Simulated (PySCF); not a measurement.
**How methods differ on the fine-structure interval of Rn⁵¹⁺**

Rn⁵¹⁺ [Ar] 3d10 4s2 4p5 [4p1/2^2 4p3/2^3, M_J = 3/2] → Rn⁵¹⁺ [Ar] 3d10 4s2 4p5 [4p1/2^1 4p3/2^4, M_J = 1/2], as a difference of total energies. All numbers are calculated (PySCF 2.14, the two-component X2C-1e Hamiltonian, in an uncontracted even-tempered set (16 s from 7.7 bohr⁻², ratio 2.8; 14 p from 10 bohr⁻², ratio 2.8; 8 d from 18 bohr⁻², ratio 2.8; 4 f from 45 bohr⁻², ratio 3)). Correlated levels: [Ne] frozen; the 78 highest virtual spinors dropped. "Screened" scales the spin-orbit matrix elements by Boettger's factors to mimic the two-electron term; Breit and QED terms are absent.

```
                    method  fine-structure interval (cm⁻¹)
 GHF (screened spin-orbit)                         1696900
GMP2 (screened spin-orbit)                         1696000
     GHF (bare spin-orbit)                         1744000
```
